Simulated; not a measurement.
Species: Lu2+. Configuration: [Kr] 4d10 4f14 5s1.5 5p6 6s1 5d0.5 (fractional occupations, a model configuration). Calculated with a radial shooting solver on a logarithmic mesh with Libxc functionals: Dirac Kohn-Sham, PW91, spin-unpolarised, spherical densities, point nucleus; open shells fill j = l - 1/2 first.

Spin-orbit splittings of the eigenvalues, e(l+1/2) - e(l-1/2), with zeta = 2 splitting/(2l+1) and mean radii in bohr:

| shell | occ. | splitting (eV) | zeta (eV) | <r> j=l-1/2 | <r> j=l+1/2 |
|---|---|---|---|---|---|
| 2p | 6 | 1118 | 745.3 | 0.06740 | 0.07501 |
| 3p | 6 | 238.5 | 159.0 | 0.2020 | 0.2162 |
| 3d | 10 | 52.06 | 20.82 | 0.1898 | 0.1942 |
| 4p | 6 | 54.24 | 36.16 | 0.4850 | 0.5178 |
| 4d | 10 | 9.898 | 3.959 | 0.5410 | 0.5525 |
| 4f | 14 | 1.535 | 0.4387 | 0.7062 | 0.7203 |
| 5p | 6 | 7.154 | 4.769 | 1.296 | 1.401 |
| 5d | 0.5 | 0.5559 | 0.2223 | 2.087 | 2.143 |
| 6p | 0 | 0.8720 | 0.5813 | 3.600 | 3.823 |

The run behind this needed 0.22 s on one thread of Arm Neoverse V2. The host was shared, so the time is rough.
